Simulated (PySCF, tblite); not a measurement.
Isomers of C5H9Cl3Si, one GFN2-xTB conformer each. Single-point energies are computed at PBE0/pcSseg-1 (PySCF, gas phase, no added dispersion term), electronic only.

```tsv
SMILES	GFN2-xTB relative energy (kJ/mol)
ClC(Cl)[Si@H](Cl)CC1CC1	0.0
C/C([SiH3])=C(/Cl)CC(Cl)Cl	58.7
```

Conformers: `[Cl:1][CH:2]([Cl:3])[Si@H:4]([Cl:5])[CH2:6][CH:7]1[CH2:8][CH2:9]1` with Cl1–C2–Si4–Cl5 -171°, C2–Si4–C6–C7 -177°, Si4–C6–C7–C8 154°; `[CH3:1]/[C:2]([SiH3:3])=[C:4](/[Cl:5])[CH2:6][CH:7]([Cl:8])[Cl:9]` with C2–C4–C6–C7 111°, C4–C6–C7–Cl8 -62°.

Problem. What does PBE0/pcSseg-1 give for the same structures?

Solution. 
| SMILES | PBE0/pcSseg-1 E (Eh) | PBE0/pcSseg-1 (kJ/mol) | GFN2-xTB (kJ/mol) | point group |
| --- | --- | --- | --- | --- |
| ClC(Cl)[Si@H](Cl)CC1CC1 | -1865.16526 | 0.0 | 0.0 | C1 |
| C/C([SiH3])=C(/Cl)CC(Cl)Cl | -1865.10953 | 146.3 | 58.7 | C1 |

Both levels put the same isomer lowest. As drawn, the lower has a three-membered ring, which the higher lacks; the higher has a C=C bond outside aromatic rings, which the lower lacks.

Problem. Which frontier levels, dipoles and rotational constants go with these structures?

Solution. 
| SMILES | HOMO (eV, PBE0/pcSseg-1) | LUMO (eV) | dipole (D) | A, B, C (MHz) |
| --- | --- | --- | --- | --- |
| ClC(Cl)[Si@H](Cl)CC1CC1 | -7.90 | -0.25 | 1.60 | 991.4, 529.4, 427.3 |
| C/C([SiH3])=C(/Cl)CC(Cl)Cl | -7.39 | -0.98 | 1.65 | 1418, 463.1, 410.3 |

Problem. What happens when harmonic zero-point energies from GFN2-xTB frequencies are added?

Solution. 
```tsv
SMILES	ZPE (kJ/mol)	electronic (kJ/mol)	with ZPE (kJ/mol)
ClC(Cl)[Si@H](Cl)CC1CC1	333.6	0.0	0.0
C/C([SiH3])=C(/Cl)CC(Cl)Cl	316.2	146.3	128.9
```

The zero-point energies span 17.4 kJ/mol. The order is unchanged.

Wall times with 18 atoms in the input: PBE0/pcSseg-1 NMR shielding in PySCF (2 runs), 48 to 94 s each. They ran on one thread of Arm Neoverse N1 or Arm Neoverse V2. The times give a sense of scale. The hosts were shared with other jobs.
